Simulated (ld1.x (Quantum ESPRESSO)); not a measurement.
# PBEsol PAW dataset for radium, scalar-relativistic all-electron reference.

ld1.x (Quantum ESPRESSO) 7.5 was run on this input:

```
&input
   title='Ra', zed=88., rel=1, dft='PBESOL', iswitch=3,
   config='[Rn] 5f-2 6d0 7s1 7p0',
   nld=4, rlderiv=4.35, eminld=-5.0, emaxld=5.0, deld=0.02
 /
 &inputp
   pseudotype=3, lpaw=.true., tm=.true., lloc=-2, rcloc=2.35,
   nlcc=.true., new_core_ps=.true., rcore=2.95,
   which_augfun='BESSEL', rmatch_augfun=2.20,
   file_pseudopw='Ra.UPF', file_wfcaegen='ae.wfc', file_wfcncgen='nc.wfc', file_beta='beta', file_chi='chi', file_wfcusgen='us.wfc'
 /
8
6S  1  0   2.00   0.00  2.25  2.90  0.0
7S  2  0   1.00   0.00  2.25  2.90  0.0
6P  2  1   6.00   0.00  2.95  3.90  0.0
7P  3  1   0.00   0.00  2.95  3.90  0.0
6D  3  2   0.00   0.00  3.55  4.00  0.0
6D  3  2   0.00   1.05  3.55  4.00  0.0
5F  4  3  -2.00   0.15  2.85  3.25  0.0
5F  4  3  -2.00   1.50  2.85  3.25  0.0
 &test
   configts(1)='6s2 6p6 6d0 7s1 7p0'
 /
```

Command:

```bash
ld1.x < Ra.in > Ra.out
```

The program printed (shortened: banner, matrices, multipoles, cross overlaps and the repeated all-electron block are left out):

```
Program LD1 v.7.5
     --------------------------- All-electron run ----------------------------

     Ra
     scalar relativistic calculation

     atomic number is 88.00
     dft =PBESOL   lsd =0 sic =0 latt =0  beta=0.20 tr2=1.0E-14
     Exchange-correlation= PBESOL
                           (   1   4  10   8   0   0   0)
     mesh =1287 r(mesh) =  99.25211 a.u. xmin = -7.00 dx = 0.01250
     1 Ry =  13.60569312 eV, c = 137.03599908

     n l     nl                  e(Ry)          e(Ha)          e(eV)
     1 0     1S 1( 2.00)     -7659.6981     -3829.8491   -104215.5020
     2 0     2S 1( 2.00)     -1408.0368      -704.0184    -19157.3160
     2 1     2P 1( 6.00)     -1186.0110      -593.0055    -16136.5015
     3 0     3S 1( 2.00)      -349.5736      -174.7868     -4756.1912
     3 1     3P 1( 6.00)      -287.2353      -143.6176     -3908.0352
     4 0     4S 1( 2.00)       -86.0547       -43.0274     -1170.8340
     4 1     4P 1( 6.00)       -65.6670       -32.8335      -893.4451
     3 2     3D 1(10.00)      -229.5574      -114.7787     -3123.2872
     5 0     5S 1( 2.00)       -18.2411        -9.1206      -248.1830
     5 1     5P 1( 6.00)       -12.1495        -6.0747      -165.3017
     4 2     4D 1(10.00)       -43.9415       -21.9707      -597.8544
     6 0     6S 1( 2.00)        -2.9934        -1.4967       -40.7271
     5 2     5D 1(10.00)        -5.5061        -2.7530       -74.9142
     4 3     4F 1(14.00)       -20.4541       -10.2270      -278.2919
     6 1     6P 1( 6.00)        -1.6345        -0.8172       -22.2379
     6 2     6D 1( 0.00)        -0.4508        -0.2254        -6.1338
     7 0     7S 1( 1.00)        -0.5669        -0.2834        -7.7127
     7 1     7P 1( 0.00)        -0.3392        -0.1696        -4.6144

     final scf error:  4.9E-16 reached in  26 iterations

     Etot =  -49935.609921 Ry,  -24967.804961 Ha, -679408.584500 eV

     Ekin =   57773.660047 Ry,   28886.830024 Ha,  786050.689196 eV
     Encl = -125615.853767 Ry,  -62807.926883 Ha,-1709090.757735 eV
     Eh   =   18766.296671 Ry,    9383.148335 Ha,  255328.473561 eV
     Exc  =    -859.712873 Ry,    -429.856436 Ha,  -11696.989522 eV

     normalization and overlap integrals

     s(1S/1S) =  1.000000  <r> =   0.0146  <r2> =    0.0003  r(max) =   0.0087
     s(2S/2S) =  1.000000  <r> =   0.0612  <r2> =    0.0044  r(max) =   0.0516
     s(2P/2P) =  1.000000  <r> =   0.0564  <r2> =    0.0039  r(max) =   0.0438
     s(3S/3S) =  1.000000  <r> =   0.1578  <r2> =    0.0285  r(max) =   0.1455
     s(3P/3P) =  1.000000  <r> =   0.1611  <r2> =    0.0301  r(max) =   0.1474
     s(4S/4S) =  1.000000  <r> =   0.3439  <r2> =    0.1334  r(max) =   0.3239
     s(4P/4P) =  1.000000  <r> =   0.3688  <r2> =    0.1544  r(max) =   0.3448
     s(3D/3D) =  1.000000  <r> =   0.1463  <r2> =    0.0250  r(max) =   0.1207
     s(5S/5S) =  1.000000  <r> =   0.7313  <r2> =    0.5978  r(max) =   0.6857
     s(5P/5P) =  1.000000  <r> =   0.8255  <r2> =    0.7653  r(max) =   0.7673
     s(4D/4D) =  1.000000  <r> =   0.3843  <r2> =    0.1701  r(max) =   0.3491
     s(6S/6S) =  1.000000  <r> =   1.6712  <r2> =    3.1232  r(max) =   1.5071
     s(5D/5D) =  1.000000  <r> =   0.9959  <r2> =    1.1301  r(max) =   0.8804
     s(4F/4F) =  1.000000  <r> =   0.3877  <r2> =    0.1772  r(max) =   0.3081
     s(6P/6P) =  1.000000  <r> =   2.0815  <r2> =    4.8819  r(max) =   1.8407
     s(6D/6D) =  1.000000  <r> =   3.5530  <r2> =   14.6823  r(max) =   2.8156
     s(7S/7S) =  1.000000  <r> =   4.2756  <r2> =   20.4443  r(max) =   3.8006
     s(7P/7P) =  1.000000  <r> =   5.6643  <r2> =   35.8812  r(max) =   5.0666

     ------------------------ End of All-electron run ------------------------

     --------------------- Generating PAW atomic setup --------------------

      Generating local potential from pseudized AE potential:
      Matching radius rcloc =   2.3500
      Enforcing V''(0)=0 (lloc=-2)

      Local pseudo, rcloc= 2.334 Estimated cut-off energy=     5.78 Ry

      Computing core charge for nlcc:

       r > 2.96 : true rho core
      Core charge pseudized with two Bessel functions
      Integrated core pseudo-charge :   0.35
      Wfc-us  6S rcutus= 2.923  Estimated cut-off energy=     6.67 Ry
      Wfc-us  7S rcutus= 2.923  Estimated cut-off energy=    13.58 Ry
      Wfc-us  6P rcutus= 3.946  Estimated cut-off energy=     5.71 Ry
      Wfc-us  7P rcutus= 3.946  Estimated cut-off energy=    10.75 Ry
      Wfc-us  6D rcutus= 4.046  Estimated cut-off energy=     7.06 Ry
      Wfc-us  6D rcutus= 4.046  Estimated cut-off energy=     6.42 Ry
      Wfc-us  5F rcutus= 3.231  Estimated cut-off energy=    20.73 Ry
      Wfc-us  5F rcutus= 3.231  Estimated cut-off energy=    14.55 Ry

     Required augmentation: BESSEL   radius:    2.200000
     Suggested rho cutoff for augmentation:  31.36 Ry

     Estimated PAW energy = -897.841642 Ryd

     ------------------- End of pseudopotential generation -------------------

     Computing logarithmic derivative in   4.33375
     Message from routine run_pseudo:
     Warning: convergence not achieved
     Computing logarithmic derivative in   4.33375
     Computing the partial wave expansion
     R is outside the sphere for l=    0 j= 0.00
     R is outside the sphere for l=    0 j= 0.00
     R is outside the sphere for l=    1 j= 0.00
     R is outside the sphere for l=    1 j= 0.00
     R is outside the sphere for l=    2 j= 0.00
     R is outside the sphere for l=    2 j= 0.00
     R is outside the sphere for l=    3 j= 0.00
     R is outside the sphere for l=    3 j= 0.00

     ---------------------- Testing the pseudopotential ----------------------

     Ra
     scalar relativistic calculation

     atomic number is 88.00   valence charge is 10.00
     dft = SLA  PW   PSX  PSC   lsd =0 sic =0 latt =0  beta=0.20 tr2=1.0E-14
     mesh =1287 r(mesh) =  99.25211 xmin = -7.00 dx = 0.01250

     n l     nl             e AE (Ry)        e PS (Ry)    De AE-PS (Ry)
     1 0     6S   1( 2.00)       -2.99339       -2.99336       -0.00002
     2 1     6P   1( 6.00)       -1.63446       -1.63444       -0.00002
     3 2     6D   1( 0.00)       -0.45083       -0.45082       -0.00001
     2 0     7S   1( 1.00)       -0.56687       -0.56687       -0.00001
     3 1     7P   1( 0.00)       -0.33915       -0.33915       -0.00000

     eps = 1.3E-12  iter =201

     Etot =  -49935.609921 Ry,  -24967.804961 Ha, -679408.584500 eV
     Etotps =  -897.841639 Ry,    -448.920820 Ha,  -12215.757819 eV

     Ekin =     103.011205 Ry,      51.505603 Ha,    1401.538850 eV
     Encl =    -174.605445 Ry,     -87.302722 Ha,   -2375.628098 eV
     Ehrt =      33.465542 Ry,      16.732771 Ha,     455.321889 eV
     Ecxc =    -859.712942 Ry,    -429.856471 Ha,  -11696.990461 eV
     (Ecc =      -0.130673 Ry,      -0.065336 Ha,      -1.777893 eV)

     ---------------------- End of pseudopotential test ----------------------
```

The ghost test of this file was not conclusive. Its overlap operator is not positive definite in a basis up to 400 Ry (lowest eigenvalue p -0.14), so the file is unfit for use: the generalised eigenproblem breaks down once the basis is large enough, and its test numbers describe a broken file.

Generation and configuration tests took about 7.5 s on one core of a shared server CPU.

Transferability test of the new file with ld1.x, input:

```
&input
   title='Ra', zed=88., rel=1, dft='PBESOL', iswitch=2,
   config='[Rn] 5f-2 6d0 7s1 7p0'
 /
 &test
   file_pseudo='Ra.UPF', nconf=8,
   configts(1)='6s2 6p6 6d0 7s1 7p0',
   configts(2)='6s2 6p6 6d0 7s2 7p0',
   configts(3)='6s2 6p6 6d0 7s0 7p0',
   configts(4)='6s2 6p6 6d0 7s1.5 7p0',
   configts(5)='6s2 6p6 6d1 7s1 7p0',
   configts(6)='6s2 6p6 6d0 7s0 7p1',
   configts(7)='6s2 6p6 6d1 7s0 7p0',
   configts(8)='6s2 6p6 6d0 7s0 7p2'
 /
```

```bash
ld1.x < Ra.test.in > Ra.test.out
```

Pseudopotential blocks of its output, shortened (energy terms left out; the distinct warnings before each block abridged to one line each):

```
     Warning: convergence not achieved
     ---------------------- Testing the pseudopotential ----------------------

     n l     nl             e AE (Ry)        e PS (Ry)    De AE-PS (Ry)
     1 0     6S   1( 2.00)       -2.99339       -2.99336       -0.00002
     2 1     6P   1( 6.00)       -1.63446       -1.63444       -0.00002
     3 2     6D   1( 0.00)       -0.45083       -0.45082       -0.00001
     2 0     7S   1( 1.00)       -0.56687       -0.56687       -0.00001
     3 1     7P   1( 0.00)       -0.33915       -0.33915       -0.00000

     eps = 3.0E-12  iter =201

     Etot =  -49935.609922 Ry,  -24967.804961 Ha, -679408.584502 eV
     Etotps =  -897.841639 Ry,    -448.920820 Ha,  -12215.757819 eV

     ---------------------- End of pseudopotential test ----------------------

          Warning: convergence not achieved
     ---------------------- Testing the pseudopotential ----------------------

     n l     nl             e AE (Ry)        e PS (Ry)    De AE-PS (Ry)
     1 0     6S   1( 2.00)       -2.57456       -2.57957        0.00501  !
     2 1     6P   1( 6.00)       -1.22035       -1.22379        0.00344
     3 2     6D   1( 0.00)       -0.09752       -0.09761        0.00010
     2 0     7S   1( 2.00)       -0.24305       -0.24363        0.00058
     3 1     7P   1( 0.00)       -0.07270       -0.07151       -0.00119

     eps = 4.1E-14  iter =201

     Etot =  -49936.012039 Ry,  -24968.006020 Ha, -679414.055595 eV
     Etotps =  -898.244278 Ry,    -449.122139 Ha,  -12221.235993 eV
     dEtot_ae =      -0.402118 Ry
     dEtot_ps =      -0.402638 Ry,   Delta E=       0.000520 Ry

     ---------------------- End of pseudopotential test ----------------------

          Warning: convergence not achieved
     ---------------------- Testing the pseudopotential ----------------------

     n l     nl             e AE (Ry)        e PS (Ry)    De AE-PS (Ry)
     1 0     6S   1( 2.00)       -3.47846       -3.47168       -0.00679  !
     2 1     6P   1( 6.00)       -2.10940       -2.10450       -0.00489
     3 2     6D   1( 0.00)       -0.85377       -0.85224       -0.00153
     2 0     7S   1( 0.00)       -0.91661       -0.91646       -0.00015
     3 1     7P   1( 0.00)       -0.62460       -0.62585        0.00125

     eps = 1.9E-13  iter =201

     Etot =  -49934.869403 Ry,  -24967.434702 Ha, -679398.509240 eV
     Etotps =  -897.101704 Ry,    -448.550852 Ha,  -12205.690485 eV
     dEtot_ae =       0.740518 Ry
     dEtot_ps =       0.739935 Ry,   Delta E=       0.000583 Ry

     ---------------------- End of pseudopotential test ----------------------

          Warning: convergence not achieved
     ---------------------- Testing the pseudopotential ----------------------

     n l     nl             e AE (Ry)        e PS (Ry)    De AE-PS (Ry)
     1 0     6S   1( 2.00)       -2.77457       -2.77773        0.00316
     2 1     6P   1( 6.00)       -1.41851       -1.42075        0.00223
     3 2     6D   1( 0.00)       -0.26673       -0.26702        0.00029
     2 0     7S   1( 1.50)       -0.40081       -0.40135        0.00054
     3 1     7P   1( 0.00)       -0.20120       -0.20041       -0.00080

     eps = 5.9E-12  iter =201

     Etot =  -49935.851536 Ry,  -24967.925768 Ha, -679411.871838 eV
     Etotps =  -898.083445 Ry,    -449.041723 Ha,  -12219.047755 eV
     dEtot_ae =      -0.241615 Ry
     dEtot_ps =      -0.241806 Ry,   Delta E=       0.000191 Ry

     ---------------------- End of pseudopotential test ----------------------

          Warning: convergence not achieved
     ---------------------- Testing the pseudopotential ----------------------

     n l     nl             e AE (Ry)        e PS (Ry)    De AE-PS (Ry)
     1 0     6S   1( 2.00)       -2.53939       -2.54284        0.00345
     2 1     6P   1( 6.00)       -1.18978       -1.19188        0.00209
     3 2     6D   1( 1.00)       -0.08314       -0.08334        0.00020
     2 0     7S   1( 1.00)       -0.23064       -0.23086        0.00022
     3 1     7P   1( 0.00)       -0.07016       -0.06994       -0.00021

     eps = 1.6E-13  iter =201

     Etot =  -49935.865549 Ry,  -24967.932775 Ha, -679412.062493 eV
     Etotps =  -898.097350 Ry,    -449.048675 Ha,  -12219.236942 eV
     dEtot_ae =      -0.255628 Ry
     dEtot_ps =      -0.255711 Ry,   Delta E=       0.000083 Ry

     ---------------------- End of pseudopotential test ----------------------

          ---------------------- Testing the pseudopotential ----------------------

     n l     nl             e AE (Ry)        e PS (Ry)    De AE-PS (Ry)
     1 0     6S   1( 2.00)       -3.09141       -3.08107       -0.01034  !
     2 1     6P   1( 6.00)       -1.72707       -1.71840       -0.00867  !
     3 2     6D   1( 0.00)       -0.51326       -0.51036       -0.00291
     2 0     7S   1( 0.00)       -0.61651       -0.61594       -0.00057
     3 1     7P   1( 1.00)       -0.39317       -0.39505        0.00188

     eps = 2.7E-15  iter = 55

     Etot =  -49935.384599 Ry,  -24967.692299 Ha, -679405.518830 eV
     Etotps =  -897.618701 Ry,    -448.809351 Ha,  -12212.724588 eV
     dEtot_ae =       0.225323 Ry
     dEtot_ps =       0.222938 Ry,   Delta E=       0.002384 Ry

     ---------------------- End of pseudopotential test ----------------------

          Warning: convergence not achieved
     ---------------------- Testing the pseudopotential ----------------------

     n l     nl             e AE (Ry)        e PS (Ry)    De AE-PS (Ry)
     1 0     6S   1( 2.00)       -2.91718       -2.91786        0.00068
     2 1     6P   1( 6.00)       -1.56597       -1.56604        0.00007
     3 2     6D   1( 1.00)       -0.40361       -0.40368        0.00007
     2 0     7S   1( 0.00)       -0.52565       -0.52547       -0.00018
     3 1     7P   1( 0.00)       -0.30914       -0.30974        0.00060

     eps = 1.2E-11  iter =201

     Etot =  -49935.491095 Ry,  -24967.745547 Ha, -679406.967778 eV
     Etotps =  -897.722696 Ry,    -448.861348 Ha,  -12214.139509 eV
     dEtot_ae =       0.118827 Ry
     dEtot_ps =       0.118944 Ry,   Delta E=      -0.000117 Ry

     ---------------------- End of pseudopotential test ----------------------

          ---------------------- Testing the pseudopotential ----------------------

     n l     nl             e AE (Ry)        e PS (Ry)    De AE-PS (Ry)
     1 0     6S   1( 2.00)       -2.77157       -2.75596       -0.01562  !
     2 1     6P   1( 6.00)       -1.40911       -1.39552       -0.01359  !
     3 2     6D   1( 0.00)       -0.21915       -0.21414       -0.00500  !
     2 0     7S   1( 0.00)       -0.33979       -0.33758       -0.00221
     3 1     7P   1( 2.00)       -0.15274       -0.15364        0.00090

     eps = 6.8E-15  iter =101

     Etot =  -49935.655344 Ry,  -24967.827672 Ha, -679409.202507 eV
     Etotps =  -897.891019 Ry,    -448.945509 Ha,  -12216.429661 eV
     dEtot_ae =      -0.045423 Ry
     dEtot_ps =      -0.049379 Ry,   Delta E=       0.003957 Ry

     ---------------------- End of pseudopotential test ----------------------
```
